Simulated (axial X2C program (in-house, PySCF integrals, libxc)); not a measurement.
## Potential curves of MgAt, with spin–orbit coupling

Calculated with an in-house all-electron X2C program for linear molecules (integrals from PySCF). Two-component (2c) means X2C with spin–orbit coupling and atomic mean-field two-electron Coulomb and Gaunt terms. Basis: At dyall-cv3z [12s14p10d5f1g], Mg dyall-cv3z [9s8p6d3f] (cores contracted in-house); Gaussian nuclei, density fitting, unrestricted open shells. Masses: At 209.987 u, Mg 23.985 u.

State: Ω = 1/2 (⟨Sz⟩ = 0.47, ⟨Lz⟩ = 0.03 at PBE0). Energies in eV from the fragments at the same level (At + Mg). Fits are polynomials in 1 − R0/R over 0.85 to 1.23 times the lowest point R0.

```tsv
R (Å)	PBE0
2.3638	-0.8452
2.4725	-1.1431
2.5540	-1.2690
2.6355	-1.3316
2.7170	-1.3476
2.8121	-1.3229
2.9072	-1.2644
3.0295	-1.1596
3.1789	-1.0070
```

One determinant describes the state; a PBE0 search over occupations chose it and may have missed a lower one. De is counted from the lowest determinant-based energies of the atoms at the same level, without counterpoise correction. Density functionals use the spin component along the axis (collinear). Without a current term, density functionals place determinants with orbital angular momentum somewhat too high.

Fit the PBE0 curve near its minimum: give the equilibrium distance, the harmonic wavenumber and the well depth.

At PBE0, 2c: Re = 2.709 Å, ωe ≈ 261 cm⁻¹, De = 1.35 eV to At + Mg; Be follows as 0.107 cm⁻¹.

The run behind this (2 atoms in its input) took 17 s (wall time) on one thread of Intel Xeon Platinum 8581C (Emerald Rapids). The host was shared, so the time is rough.
